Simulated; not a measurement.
`C[SiH2]OCF` + NH₃ → `N[SiH2]OCF` + CH₄  (ligand exchange at the Si–C bond)

Program: an electronic-structure code. Geometries: PBE0-D4/def2-TZVP. ΔE: electronic, gas phase. CCSD(T)/CBS is the MP2 limit (def2-TZVPP, def2-QZVPP) plus CCSD(T) − MP2 in def2-TZVPP, frozen cores. This one scheme is used for every species. Functionals use def2-TZVPP. B3LYP here is the variant with VWN-RPA as its local correlation; programs differ in this. One conformer a species, not always the lowest.

| level | ΔE (kcal/mol) | difference from CCSD(T)/CBS |
| --- | --- | --- |
| LDA (SPW92) | -15.0 | 0.2 |
| PBE-D4 | -14.0 | 1.2 |
| revPBE-D4 | -13.8 | 1.4 |
| PBE0-D4 | -14.4 | 0.8 |
| BHLYP-D4 | -16.4 | -1.2 |
| B3LYP | -16.2 | -1.0 |
| RPA@PBE/def2-TZVPP | -14.7 | 0.5 |
| HF/def2-SVP | -16.9 | -1.7 |
| CCSD/def2-SVP | -15.4 | -0.2 |
| HF/def2-TZVPP | -17.5 | -2.3 |
| MP2/def2-TZVPP | -15.7 | -0.5 |
| CCSD(T)/def2-TZVPP | -15.2 | 0.0 |
| SCS-MP2/def2-QZVPP | -16.1 | -0.9 |
| HF/CBS(def2) | -17.7 | -2.5 |
| MP2/CBS(def2) | -15.7 | -0.5 |
| CCSD/CBS(def2) | -15.4 | -0.2 |
| CCSD(T)/CBS | -15.2 | 0 |

Largest T1 diagnostic among the species: 0.011.

From BLYP to BHLYP (50 % exact exchange), in def2-TZVPP and without D4, ΔE moves by −1.0 kcal/mol. In def2-TZVPP, CCSD(T) changes the Hartree–Fock value by +2.3 kcal/mol (the triples alone add +0.2 kcal/mol) and MP2 changes it by +1.8 kcal/mol. Leaving LDA and LC-ωPBE aside and taking each functional with its dispersion term where it has one, the values spread over 2.7 kcal/mol, from BHLYP-D4 to revPBE-D4. LDA lies −0.7 kcal/mol from PBE without D4.

CCSD(T)/CBS has its own doubt, a few kJ/mol and more with outer-core shells, so smaller differences from it don't rank the levels.

Wall-clock times of runs on species here (4 to 12 atoms): revPBE-D4/def2-TZVPP single point (4 runs), 0.25 to 2 s each; BHLYP-D4/def2-TZVPP single point (4 runs), 0.25 to 3 s each; PBE0-D4/def2-TZVP relaxation (4 runs), 0.85 to 28 s each; PBE0-D4/def2-TZVP vibrational analysis (4 runs), 1.7 s to 2.8 min each. They ran on 2 to 4 threads of various AMD EPYC and Intel Xeon processors (where recorded). Some hosts were shared with other jobs. The program was a development build.
